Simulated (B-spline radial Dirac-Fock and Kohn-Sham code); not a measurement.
Electron momentum distribution of Pa: Compton profiles

System: the Pa atom, configuration [Rn] 5f2 6d2 7s1 (an excited configuration).

Model: the impulse approximation on Dirac-Fock orbitals of the configuration average with a finite nucleus. Program: a B-spline atomic structure program. pz is in atomic units of momentum; subshell profiles are per electron, for a selection of subshells; open shells are spread over both j values by their weights.

| pz | J total | J 4p3/2 | J 5s1/2 | J 6s1/2 | J 7s1/2 |
| --- | --- | --- | --- | --- | --- |
| 0.21 | 12.14 | 0.0812 | 0.241 | 0.541 | 0.975 |
| 0.3 | 11.50 | 0.0812 | 0.237 | 0.500 | 0.491 |
| 0.43 | 10.76 | 0.0812 | 0.230 | 0.424 | 0.152 |
| 0.63 | 9.737 | 0.0812 | 0.215 | 0.298 | 0.0736 |
| 0.9 | 8.290 | 0.0811 | 0.188 | 0.157 | 0.0600 |
| 1.3 | 6.637 | 0.0807 | 0.142 | 0.0614 | 0.0177 |
| 1.9 | 5.401 | 0.0792 | 0.0802 | 0.0473 | 0.00460 |
| 2.7 | 4.287 | 0.0742 | 0.0356 | 0.0294 | 0.00345 |
| 3.9 | 2.992 | 0.0600 | 0.0254 | 0.00645 | 0.000685 |
| 5.7 | 2.171 | 0.0324 | 0.0171 | 0.00462 | 0.000431 |
| 8.2 | 1.458 | 0.00980 | 0.00393 | 0.00101 | 9.61e-05 |
| 12 | 0.7846 | 0.00585 | 0.00277 | 0.000566 | 5.10e-05 |
| 17 | 0.4178 | 0.00339 | 0.000654 | 0.000140 | 1.28e-05 |
| 25 | 0.1863 | 0.000525 | 0.000288 | 5.58e-05 | 4.99e-06 |
| 35 | 0.08264 | 0.000383 | 0.000118 | 2.33e-05 | 2.09e-06 |
| 51 | 0.03002 | 0.000178 | 1.24e-05 | 2.42e-06 | < 1e-6 |
| 74 | 0.01064 | 3.55e-05 | 8.68e-06 | 1.67e-06 | < 1e-6 |
| 110 | 0.003369 | 3.84e-06 | 4.34e-06 | < 1e-6 | < 1e-6 |

Question: What is the peak value J(0), and which subshell contributes most to it?

Answer: J(0) = 13.25. The 7s1/2 subshell gives the largest part, 15 %.

Mean momentum ⟨p⟩ by subshell (a.u.): 1s1/2 109, 2s1/2 38.8, 2p1/2 50.3, 2p3/2 40.8, 3s1/2 19.2, 3p1/2 22.9, 3p3/2 20.0, 3d3/2 24.1, 3d5/2 23.2, 4s1/2 10.3, 4p1/2 11.6, 4p3/2 10.4, 4d3/2 11.6, 4d5/2 11.3, 4f5/2 12.3, 4f7/2 12.1, 5s1/2 5.05, 5p1/2 5.42, 5p3/2 4.88, 5d3/2 4.91, 5d5/2 4.74, 5f5/2 3.33, 5f7/2 3.24, 6s1/2 2.11, 6p1/2 2.14, 6p3/2 1.84, 6d3/2 1.17, 6d5/2 1.11, 7s1/2 0.554.

Values without a named source are computed, but for edge energies of neutral atoms, which are taken from tables.
